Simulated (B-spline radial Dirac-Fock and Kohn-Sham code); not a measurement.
**Neutral polonium: differential elastic cross section for electrons at 358 eV**

Method: relativistic (Dirac) partial waves in the static field of the Dirac-Fock atom with Furness-McCarthy exchange, without polarisation or absorption potentials. Computed with a B-spline atomic structure program.

The run's input, task.json:

```json
{"items": [{
  "Z": 84,
  "q": 0,
  "cfg": [[1, 0, 2], [2, 0, 2], [2, 1, 6], [3, 0, 2], [3, 1, 6], [3, 2, 10], [4, 0, 2], [4, 1, 6], [4, 2, 10], [4, 3, 14], [5, 0, 2], [5, 1, 6], [5, 2, 10], [6, 0, 2], [6, 1, 4]],
  "A": 209,
  "rrms": 5.5628,
  "do": "elastic",
  "energies": [[358.0, 0]],
  "theta": [0, 0.5, 1, 2, 4, 8, 12, 16, 24, 32, 45, 60, 75, 90, 105, 120, 135, 150, 165, 180]
}]}
```

Command: `python xray2_run.py task.json out`

| θ (°) | dσ/dΩ (Å²/sr) | Sherman function |
| --- | --- | --- |
| 0 | 36.4 | 0.000 |
| 0.5 | 36.3 | 0.000 |
| 1 | 35.9 | 0.000 |
| 2 | 34.6 | 0.001 |
| 4 | 29.8 | 0.001 |
| 8 | 17.7 | 0.004 |
| 12 | 9.08 | 0.007 |
| 16 | 4.79 | 0.012 |
| 24 | 1.42 | 0.009 |
| 32 | 0.266 | -0.068 |
| 45 | 0.309 | -0.012 |
| 60 | 0.293 | 0.091 |
| 75 | 0.00431 | 0.281 |
| 90 | 0.139 | -0.180 |
| 105 | 0.0969 | -0.158 |
| 120 | 0.00106 | 0.809 |
| 135 | 0.0388 | 0.082 |
| 150 | 0.00770 | -0.249 |
| 165 | 0.162 | -0.025 |
| 180 | 0.346 | 0.000 |

The total elastic cross section is 5.66 Å², the first transport cross section 1.12 Å² and the second, weighted with (3/2) sin²θ, 1.72 Å². The mean deflection is ⟨1 − cos θ⟩ = 0.198, and 7.5 % of the collisions scatter beyond 90°.

On this grid of angles the cross section has minima near 32°, 75°, 120°, 150°, from interference among the few low partial waves with large phase shifts.
